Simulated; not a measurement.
Molecular dynamics of BF₃H₂

The input (input.yaml):

```yaml
crystal:
  periodic: [false, false, false]
  atoms:
    - { symbol: B, position_ang: [-0.2229, -0.2075, -0.3321] }
    - { symbol: F, position_ang: [0.4348, -0.4668, 1.1921] }
    - { symbol: F, position_ang: [0.4708, -0.8762, -1.2062] }
    - { symbol: F, position_ang: [-1.5216, -0.2668, -0.2476] }
    - { symbol: H, position_ang: [0.5243, 0.6296, 0.6886] }
    - { symbol: H, position_ang: [0.3145, 1.1877, -0.0947] }
magnetization:
  spin_polarized: true
basis:
  gaussian: { orbitals: "6-31G" }
hamiltonian:
  xc: pbe
  dispersion: d4
md:
  timestep: 0.5
  n_steps: 150
  ensemble: nve
  temperature: 300.0
  initial_velocities: maxwell_boltzmann
  seed: 716238
```

Run as:

```bash
$ dft run input.yaml --threads 1 --pin off --max-ram 2048MiB --backend cpu --events-out ev --progress --plain --runs-dir out
```

It starts from a rough guess of a transition structure, not a stationary point.

Output, in part (step lines, the closing report, with atoms numbered from 0):

```
md step     0: t =     0.00 fs  T =   300.0 K  F+E_penalty+E_count = -8850.19191268 eV  E_kin = 0.155112 eV  conserved = -8850.03680068 eV  (24 SCF iters)
[... lines left out ...]
Total energy: -8851.96871076 eV, -325.3038500405 hartree
Atom 0 at    -0.137315    -0.504792    -0.005647 Å, force    -2.541791    -1.403017    -1.802095 eV/Å
Atom 1 at     0.281364    -0.916923     1.164479 Å, force     1.233720     0.031814     2.207805 eV/Å
Atom 2 at     0.532801    -0.835879    -1.130350 Å, force     0.668109     0.625250    -0.427404 eV/Å
Atom 3 at    -1.496203    -0.273657    -0.136424 Å, force     0.639974     0.746161     0.021652 eV/Å
Atom 4 at     0.564445     6.701809    -2.704087 Å, force    -0.013627     0.202631     0.187479 eV/Å
Atom 5 at     0.601197     6.156752    -3.207378 Å, force     0.013615    -0.202839    -0.187437 eV/Å
Dipole moment:     0.108530     0.138535     0.046069 e Å
```

The steps, from the saved trajectory:

| time (fs) | T (K) | potential energy less start (eV) | conserved less start (meV/atom) |
| --- | --- | --- | --- |
| 0.0 | 300 | 0.000 | 0.00 |
| 2.5 | 373 | -0.038 | -0.01 |
| 5.0 | 632 | -0.172 | -0.09 |
| 7.5 | 773 | -0.245 | -0.06 |
| 10.0 | 936 | -0.328 | 0.05 |
| 12.5 | 1457 | -0.599 | -0.21 |
| 15.0 | 1843 | -0.797 | 0.10 |
| 17.5 | 2471 | -1.124 | -0.14 |
| 20.0 | 3031 | -1.413 | -0.10 |
| 22.5 | 3540 | -1.675 | 0.13 |
| 25.0 | 4139 | -1.987 | -0.32 |
| 27.5 | 4248 | -2.042 | -0.15 |
| 30.0 | 3927 | -1.875 | 0.00 |
| 32.5 | 3482 | -1.647 | -0.27 |
| 35.0 | 2983 | -1.387 | 0.05 |
| 37.5 | 2768 | -1.276 | -0.05 |
| 40.0 | 2668 | -1.226 | -0.32 |
| 42.5 | 2514 | -1.144 | 0.12 |
| 45.0 | 2840 | -1.314 | -0.10 |
| 47.5 | 3420 | -1.615 | -0.38 |
| 50.0 | 3756 | -1.787 | 0.00 |
| 52.5 | 4007 | -1.919 | -0.31 |
| 55.0 | 3932 | -1.880 | -0.39 |
| 57.5 | 3566 | -1.688 | 0.06 |
| 60.0 | 3365 | -1.587 | -0.33 |
| 62.5 | 3037 | -1.417 | -0.32 |
| 65.0 | 2682 | -1.231 | 0.13 |
| 67.5 | 2766 | -1.277 | -0.31 |
| 70.0 | 2928 | -1.360 | -0.24 |
| 72.5 | 3198 | -1.498 | 0.08 |
| 75.0 | 3731 | -1.777 | -0.43 |

All steps were run. The conserved energy stayed within 0.46 meV per atom of its start (net change -0.43 meV per atom), so the integration is sound. The system heated up, since it started high on the potential surface and ran downhill. A run of 0.075 ps of so small a system gives no equilibrium averages. The orbitals stay closed-shell, which can raise the energy where a bond breaks towards radicals; this wasn't checked here. Limits of this set-up: no polarisation functions.

The step under study would form B1–H6, F2–H5 and break B1–F2, H5–H6. These pairs go: B1–H6 1.51 → 7.43 Å, F2–H5 1.21 → 8.55 Å, B1–F2 1.68 → 1.31 Å, H5–H6 0.98 → 0.74 Å. In the last frame they stand as before the step (other bonds may differ from the relaxed reactants and products). It ends as BF3 + H2. Pairs count as bonded within 1.25 times the sum of covalent radii (0.12 Å more for H–H).

Last frame:

```xyz
6
Properties=species:S:1:pos:R:3
B -0.137 -0.505 -0.006
F 0.281 -0.917 1.165
F 0.533 -0.836 -1.130
F -1.496 -0.274 -0.136
H 0.564 6.702 -2.704
H 0.601 6.157 -3.207
```

The run took 3.5 min on 1 thread of Arm Neoverse V1, with other jobs on the host, peak memory 0.095 GiB.
